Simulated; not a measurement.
Series ZrCl3X: PBE-D4/def2-TZVPD single points on relaxed structures, gas phase. Core potentials for Zr, no spin–orbit coupling. Names give formal oxidation states. The structures are stationary points that may keep the symmetry of their start. Remarks come from the PBE and PBE0 runs and from stability tests at other levels; not every state was tested. A HOMO above zero means that the electron is unbound at that level and held by the basis, or that self-interaction error raises the level; the energy of removing that electron tells which. HOMO above LUMO (over both spins in singlets and doublets, within one spin in higher multiplets; at PBE or PBE0), or a gap under 0.15 eV within one spin, warns that the state may not be the lowest or that an electron is smeared out.

Estimate the order by LUMO (eV), lowest first.
A. ZrMeCl3 (CH3Cl3Zr) (singlet)
B. Zr(OH)Cl3 (ZrCl3OH) (singlet)
C. ZrFCl3 (ZrCl3F) (singlet)
D. ZrHCl3 (singlet)
E. Zr(NH2)Cl3 (ZrNCl3H2) (singlet)

D (-3.61), C (-3.32), A (-3.21), E (-3.16), B (-2.93).

In full:

```
              species  atoms    state            geometry  HOMO (eV)  LUMO (eV)  gap (eV)  vertical EA (eV)  point group (within 0.1 Å)                                                                                  remarks
      ZrFCl3 (ZrCl3F)      5  singlet    PBE0-D4/def2-SVP      -8.33      -3.32      5.02              0.50                         C3v                                                             HOMO above zero (-1 doublet)
               ZrHCl3      5  singlet  r2SCAN-D4/def2-SVP      -7.80      -3.61      4.18              0.89                         C3v                                                             HOMO above zero (-1 doublet)
  Zr(OH)Cl3 (ZrCl3OH)      6  singlet     PBE-D4/def2-SVP      -7.96      -2.93      5.03              0.27                         C3v  HOMO above zero (-1 doublet), gap within one spin near zero at PBE or PBE0 (-1 doublet)
Zr(NH2)Cl3 (ZrNCl3H2)      7  singlet     PBE-D4/def2-SVP      -7.05      -3.16      3.89              0.47                           –                                                             HOMO above zero (-1 doublet)
   ZrMeCl3 (CH3Cl3Zr)      8  singlet     PBE-D4/def2-SVP      -7.26      -3.21      4.05              0.57                           –  HOMO above zero (-1 doublet), gap within one spin near zero at PBE or PBE0 (-1 doublet)
```

The gap (eV) runs from 3.89 (Zr(NH2)Cl3) to 5.03 (Zr(OH)Cl3). The vertical EA (eV) runs from 0.27 (Zr(OH)Cl3) to 0.89 (ZrHCl3).

Wall time of the runs, where recorded: PBE0-D4/def2-TZVP single point (5 runs, 5 to 8 atoms), 1.9 to 4.7 s each on 2 to 4 threads; PBE-D4/def2-TZVPD single point (10 runs, 5 to 8 atoms), 2.1 to 21 s each on 2 to 4 threads; PBE-D4/def2-SVP relaxation (3 runs, 6 to 8 atoms), 6 to 15 s each on 2 to 4 threads; PBE0-D4/def2-SVP relaxation (5 atoms), 8 s on 4 threads; r2SCAN-D4/def2-SVP relaxation (5 atoms), 17 s on 4 threads. They ran on Arm Neoverse V1 or Arm Neoverse V2. Launch command of the longest: `dft run in.yaml --threads 2 --pin off --events-out ev --progress --plain --max-ram 4352MiB`. Each time covers all that its run computed. The hosts were shared, so the times are rough. The program was a development build.
